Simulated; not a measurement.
All-electron atom: Sc13+ in [He] 2s1.5 2p4 3d0.5 (fractional occupations, a model configuration). Method: scalar-relativistic Kohn-Sham, revPBE, spin-polarised, spherical densities, finite nucleus; open shells are filled with parallel spins first; Fermi nuclear charge, rms radius 3.5459 fm; computed with a radial shooting solver on a logarithmic mesh with Libxc functionals.

Unscreened Slater integrals over Kohn-Sham orbitals (eV). They are taken over the spin-up orbitals. Empty in this configuration: 3s.

| integral | value |
|---|---|
| F0(3d,3d) | 34.621 |
| F2(3d,3d) | 17.919 |
| F4(3d,3d) | 11.598 |
| F0(3d,2p) | 43.915 |
| F2(3d,2p) | 12.928 |
| G1(3d,2p) | 11.833 |
| G3(3d,2p) | 6.8185 |
| F0(3d,2s) | 43.432 |
| G2(3d,2s) | 10.934 |
| F0(3d,1s) | 45.275 |
| G2(3d,1s) | 0.18517 |
| F0(3d,3s) | 31.812 |
| G2(3d,3s) | 12.762 |
| F0(2p,2p) | 87.363 |
| F2(2p,2p) | 41.487 |
| F0(2p,2s) | 80.406 |
| G1(2p,2s) | 46.298 |
| F0(2p,1s) | 119.23 |
| G1(2p,1s) | 20.519 |
| F0(2p,3s) | 39.459 |
| G1(2p,3s) | 4.0190 |
| F0(2s,2s) | 75.936 |
| F0(2s,1s) | 106.52 |
| G0(2s,1s) | 9.9716 |
| F0(2s,3s) | 38.663 |
| G0(2s,3s) | 3.1776 |
| F0(1s,1s) | 351.28 |
| F0(1s,3s) | 44.840 |
| G0(1s,3s) | 2.1114 |
| F0(3s,3s) | 30.128 |

Derived for the open shells (J is the average intra-shell exchange parameter used in DFT+U). 2p: J = F2/5 = 8.297 eV; in LS coupling 1D lies 6 F2/25 = 9.957 eV above 3P. 3d: Racah B = F2/49 - 5 F4/441 = 0.2342 eV, C = 35 F4/441 = 0.9205 eV, C/B = 3.93, F4/F2 = 0.647, J = (F2 + F4)/14 = 2.108 eV.

Timing: the run behind this took 0.09 s of wall time on one thread (processor not recorded).
